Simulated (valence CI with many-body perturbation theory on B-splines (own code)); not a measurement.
# E1 line list for Bh²⁶⁺

Method: valence CI with perturbative core correlation (CI+MBPT): three valence electrons over a frozen Dirac-Fock core [Xe] 4f14 5d10, radial functions for each j: 8 s, 8 p, 9 d, 9 f, 6 g, 3 h, 2 i, with the one-electron correlation potential Σ1 (screened to all orders), the two-electron term Σ2, the three-electron term Σ3, Breit, model QED; selected single and double excitations, second order for the rest (own B-spline code, finite nucleus).

No measured spectrum was set against this ion. As an estimate, large intervals hold to a few tenths of a per cent, small ones and those within an open d or f shell to about a per cent. Core correlation moves these levels by up to 8100 cm⁻¹, and in measured spectra 5 to 20 % of such shifts remained as error; rates that hang on mixing are uncertain with them. The start configuration was taken from a lighter ion of the sequence.

Lines 1 to 50 of 227 in falling wavelength, among levels below 22.019 eV, chosen from the strongest by gf and those to the six lowest levels. Wavelengths and rates use the calculated energies. Electric multipoles are in the length gauge, E1 and E2 with the static RPA response of the core. Weak lines are less certain than strong ones. Lines between different terms over intervals too small for the method are left out, as are lines whose strength nearly cancels. Where a level lies close to another of its J and parity, the split of strength between their lines is uncertain. The highest levels of a list are the least certain.

Levels are named by their leading jj configuration (3d3/2^4 stands for four electrons in 3d with j = 3/2), which in mixed levels can hold well under half, so a name can repeat and another be missing. Letters in brackets count levels of one name in rising energy.

| λ vac (Å) | Upper | Lower | A (s⁻¹) | log gf | Branch % |
| --- | --- | --- | --- | --- | --- |
| 24940 | (5f5/2 5f7/2^2) J=9/2 [a] | (5f7/2^2 6s) J=9/2 | 6.88e+00 | -5.19 | 0.0 |
| 23860 | (5f5/2^3) J=9/2 | (5f5/2^2 6s) J=7/2 | 1.19e+00 | -5.99 | 100.0 |
| 23260 | (5f5/2^2 6s) J=9/2 | (5f5/2^3) J=9/2 | 3.52e+00 | -5.54 | 19.3 |
| 22710 | (5f7/2^2 6s) J=5/2 | (5f5/2 5f7/2^2) J=5/2 [a] | 2.40e+01 | -4.95 | 0.0 |
| 19380 | (5f5/2^2 5f7/2) J=11/2 [b] | (5f5/2 5f7/2 6s) J=11/2 [b] | 4.20e+01 | -4.55 | 0.2 |
| 18370 | (5f5/2 6s^2) J=5/2 | (5f5/2^2 6s) J=3/2 | 2.49e+01 | -5.12 | 17.9 |
| 15600 | (5f7/2^2 6s) J=7/2 | (5f5/2 5f7/2^2) J=9/2 [a] | 4.12e+01 | -4.92 | 0.1 |
| 15400 | (5f5/2^2 5f7/2) J=7/2 [a] | (5f5/2 5f7/2 6s) J=9/2 [b] | 2.32e+01 | -5.18 | 0.2 |
| 15260 | (5f5/2^3) J=3/2 | (5f5/2^2 6s) J=5/2 | 1.80e+02 | -4.60 | 29.0 |
| 14750 | (5f5/2 5f7/2 6s) J=7/2 [b] | (5f5/2^2 5f7/2) J=9/2 [a] | 4.86e+01 | -4.90 | 0.2 |
| 14660 | (5f5/2^2 5f7/2) J=7/2 [b] | (5f5/2 5f7/2 6s) J=5/2 [a] | 3.29e+01 | -5.07 | 0.3 |
| 14430 | (5f5/2 5f7/2^2) J=11/2 [a] | (5f7/2^2 6s) J=13/2 | 2.28e+01 | -5.07 | 0.3 |
| 13700 | (5f5/2^2 5f7/2) J=3/2 [b] | (5f5/2 5f7/2 6s) J=5/2 [b] | 5.08e+01 | -5.24 | 0.1 |
| 13610 | (5f5/2^2 5f7/2) J=5/2 [b] | (5f5/2 5f7/2 6s) J=5/2 [b] | 5.25e+01 | -5.06 | 0.6 |
| 13540 | (5f5/2^2 5f7/2) J=5/2 [b] | (5f5/2 5f7/2 6s) J=3/2 [a] | 5.64e+01 | -5.03 | 0.7 |
| 11020 | (5f7/2^2 6s) J=13/2 | (5f5/2 5f7/2^2) J=13/2 [a] | 5.22e+01 | -4.88 | 0.6 |
| 10310 | (5f5/2 5f7/2 6s) J=5/2 [b] | (5f5/2^2 5f7/2) J=7/2 [b] | 1.00e+02 | -5.02 | 3.6 |
| 8357 | (5f7/2^2 6s) J=5/2 | (5f5/2 5f7/2^2) J=3/2 [a] | 4.19e+02 | -4.58 | 0.5 |
| 8097 | (5f5/2 5f7/2 6s) J=5/2 [b] | (5f5/2^2 5f7/2) J=3/2 [a] | 4.73e+02 | -4.55 | 16.9 |
| 8036 | (5f5/2 5f7/2 6s) J=1/2 | (5f5/2^2 5f7/2) J=3/2 [b] | 8.63e+02 | -4.78 | 1.6 |
| 7854 | (5f5/2^2 5f7/2) J=5/2 [a] | (5f5/2 5f7/2 6s) J=7/2 [a] | 1.57e+02 | -5.06 | 1.4 |
| 7669 | (5f5/2^3) J=3/2 | (5f5/2^2 6s) J=3/2 | 4.42e+02 | -4.81 | 71.0 |
| 7301 | (5f7/2^2 6s) J=3/2 | (5f5/2 5f7/2^2) J=5/2 [a] | 9.05e+02 | -4.54 | 0.2 |
| 6946 | (5f5/2 5f7/2^2) J=5/2 [b] | (5f7/2^2 6s) J=5/2 | 3.17e+02 | -4.86 | 0.2 |
| 6897 | (5f5/2^2 5f7/2) J=11/2 [b] | (5f5/2 5f7/2 6s) J=13/2 | 8.70e+02 | -4.13 | 4.4 |
| 6385 | (5f5/2^2 5f7/2) J=7/2 [b] | (5f5/2 5f7/2 6s) J=7/2 [a] | 1.20e+02 | -5.23 | 1.3 |
| 6272 | (5f5/2^2 5f7/2) J=7/2 [a] | (5f5/2 5f7/2 6s) J=9/2 [a] | 2.18e+02 | -4.99 | 2.0 |
| 6021 | (5f5/2 5f7/2 6s) J=11/2 [b] | (5f5/2^2 5f7/2) J=13/2 | 2.99e+02 | -4.71 | 8.1 |
| 5856 | (5f5/2 5f7/2^2) J=13/2 [a] | (5f5/2 5f7/2 6s) J=11/2 [b] | 2.33e+02 | -4.78 | 5.4 |
| 5712 | (5f5/2 5f7/2^2) J=13/2 [b] | (5f7/2^2 6s) J=11/2 | 1.34e+03 | -4.04 | 4.1 |
| 5690 | (5f5/2^2 5f7/2) J=7/2 [b] | (5f5/2 5f7/2 6s) J=9/2 [a] | 3.93e+02 | -4.82 | 4.1 |
| 5542 | (5f7/2^2 6s) J=11/2 | (5f5/2 5f7/2^2) J=13/2 [a] | 9.92e+02 | -4.26 | 3.5 |
| 5408 | (5f5/2 5f7/2^2) J=3/2 [a] | (5f5/2 5f7/2 6s) J=1/2 | 2.08e+03 | -4.44 | 4.4 |
| 5023 | (5f5/2 6s^2) J=5/2 | (5f5/2^2 6s) J=7/2 | 1.14e+02 | -5.59 | 82.0 |
| 4804 | (5f5/2^2 5f7/2) J=5/2 [b] | (5f5/2 5f7/2 6s) J=7/2 [b] | 7.30e+02 | -4.82 | 8.5 |
| 4763 | (5f7/2^2 6s) J=13/2 | (5f5/2^2 5f7/2) J=11/2 [b] | 7.66e+02 | -4.44 | 9.3 |
| 4426 | (5f5/2 5f7/2 6s) J=3/2 [b] | (5f5/2^2 5f7/2) J=3/2 [a] | 4.00e+03 | -4.33 | 4.6 |
| 4163 | (5f5/2^3) J=5/2 | (5f5/2^2 6s) J=5/2 | 9.48e+00 | -6.83 | 0.4 |
| 4148 | (5f7/2^2 6s) J=11/2 | (5f5/2^2 5f7/2) J=9/2 [b] | 3.18e+02 | -5.01 | 1.1 |
| 3819 | (5f5/2^2 5f7/2) J=11/2 [b] | (5f5/2 5f7/2 6s) J=9/2 [b] | 1.34e+03 | -4.45 | 6.8 |
| 3785 | (5f5/2 5f7/2^2) J=13/2 [a] | (5f5/2 5f7/2 6s) J=13/2 | 1.91e+02 | -5.24 | 4.5 |
| 3777 | (5f5/2 5f7/2^2) J=13/2 [b] | (5f7/2^2 6s) J=13/2 | 3.58e+03 | -3.97 | 11.0 |
| 3572 | (5f5/2 5f7/2^2) J=3/2 [a] | (5f5/2 5f7/2 6s) J=3/2 [b] | 2.62e+03 | -4.70 | 5.5 |
| 3302 | (5f7/2^2 6s) J=13/2 | (5f5/2^2 5f7/2) J=15/2 | 4.46e+02 | -4.99 | 5.4 |
| 3278 | (5f5/2^3) J=5/2 | (5f5/2^2 6s) J=3/2 | 1.55e+03 | -4.82 | 72.0 |
| 3266 | (5f7/2^2 6s) J=7/2 | (5f5/2^2 5f7/2) J=5/2 [b] | 5.62e+02 | -5.14 | 1.1 |
| 3138 | (5f5/2 5f7/2^2) J=1/2 | (5f5/2 5f7/2 6s) J=1/2 | 3.92e+03 | -4.94 | 2.6 |
| 3121 | (5f5/2^2 5f7/2) J=9/2 [b] | (5f5/2 5f7/2 6s) J=9/2 [b] | 1.75e+03 | -4.59 | 5.8 |
| 3116 | (5f5/2 5f7/2 6s) J=1/2 | (5f5/2^2 5f7/2) J=3/2 [a] | 6.28e+03 | -4.74 | 11.3 |
| 3057 | (5f5/2^2 5f7/2) J=5/2 [b] | (5f5/2 5f7/2 6s) J=7/2 [a] | 3.98e+03 | -4.48 | 46.3 |

Run time: the run behind this took 3.4 min of wall time on one thread of Intel Xeon Platinum 8375C (Ice Lake). The host was shared, so the time is rough.
